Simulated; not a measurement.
```yaml
crystal:
  periodic: [false, false, false]
  atoms:
    - {symbol: Al, position_ang: [-0.050889, -1.928410, 1.123440]}
    - {symbol: C, position_ang: [-0.094139, -3.624636, 2.113088]}
    - {symbol: As, position_ang: [1.922880, -0.965187, -0.132865]}
    - {symbol: Al, position_ang: [0.481528, -0.403712, -2.135736]}
    - {symbol: C, position_ang: [0.905083, -0.744593, -4.023154]}
    - {symbol: As, position_ang: [-1.506448, -1.291310, -0.845652]}
    - {symbol: Al, position_ang: [-1.988545, 0.988287, 0.141963]}
    - {symbol: C, position_ang: [-3.737891, 1.873531, 0.260730]}
    - {symbol: As, position_ang: [-0.466328, 0.380901, 2.069895]}
    - {symbol: Al, position_ang: [1.557056, 1.325304, 0.879040]}
    - {symbol: C, position_ang: [2.928061, 2.504967, 1.644920]}
    - {symbol: As, position_ang: [0.048801, 1.854087, -1.081271]}
    - {symbol: H, position_ang: [0.125635, -4.481918, 1.443243]}
    - {symbol: H, position_ang: [0.658160, -3.627661, 2.929180]}
    - {symbol: H, position_ang: [-1.092079, -3.794303, 2.568335]}
    - {symbol: H, position_ang: [3.281058, -1.643456, -0.223819]}
    - {symbol: H, position_ang: [1.043780, -1.829074, -4.213880]}
    - {symbol: H, position_ang: [0.088958, -0.383324, -4.683039]}
    - {symbol: H, position_ang: [1.839140, -0.223368, -4.319583]}
    - {symbol: H, position_ang: [-2.567118, -2.202275, -1.444043]}
    - {symbol: H, position_ang: [-4.452205, 1.271939, 0.860367]}
    - {symbol: H, position_ang: [-3.644619, 2.870432, 0.739826]}
    - {symbol: H, position_ang: [-4.177131, 2.019873, -0.748054]}
    - {symbol: H, position_ang: [-0.800035, 0.652493, 3.528585]}
    - {symbol: H, position_ang: [3.695104, 2.765192, 0.886016]}
    - {symbol: H, position_ang: [2.476668, 3.450407, 2.011513]}
    - {symbol: H, position_ang: [3.443746, 2.018972, 2.499085]}
    - {symbol: H, position_ang: [0.081779, 3.166830, -1.848119]}
basis:
  gaussian: {orbitals: def2-TZVP, initial_orbitals: start.molden}
hamiltonian: {xc: pbe0, dispersion: d4}
scf: {omitted_lower_state_checks: [starts]}
output: {orbitals: {seedname: orbitals}}
```

The file start.molden holds the orbitals of an earlier run on this structure, at another level or in another basis.

```sh
$ dft run in.yaml --threads 4 --pin off --events-out ev --progress --plain --max-ram 6963MiB
```

Task: Does this run fit into the memory that it is given?

Result: No. It has 560 basis functions, and the program plans for 9 GiB where 7 GiB are given.

Cost: the PBE0-D4/def2-TZVP single point behind this (28 atoms in its input) lasted 6.5 s of wall time on 4 threads of AMD EPYC 9B45. The host was shared, and the program was a development build.
